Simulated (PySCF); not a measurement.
# Finite-field polarisability of Cu- (copper, charge -1)

[Ar] 3d10 4s2, closed-shell 1S. Calculation: PySCF 2.14, in aug-cc-pVTZ-PP with ECP10MDF; scalar relativity through the core potential. Frozen: 3s2 3p6. Energy changes in a uniform field (μhartree):

```json
{"axis": "x", "F (au)": "0.00072", "HF": "-99.351", "MP2": "-43.367", "CCSD": "-61.462", "CCSD(T)": "-53.836"}
{"axis": "x", "F (au)": "0.00144", "HF": "-396.909", "MP2": "-174.030", "CCSD": "-246.022", "CCSD(T)": "-215.619"}
```

Q: Derive α along x at CCSD(T) from the two fields.

A: With ΔE = −αF²/2 − γF⁴/24, α = −(16 ΔE(F) − ΔE(2F))/(6F²) = 207.6 bohr³.

Q: And the mean polarisability at each level?

A: HF 383.5, MP2 167.1, CCSD 237.1, CCSD(T) 207.6 bohr³.

The polarisability of an anion needs two sets of diffuse s and p functions; this basis lacks them, so these values show the method and not the converged property.
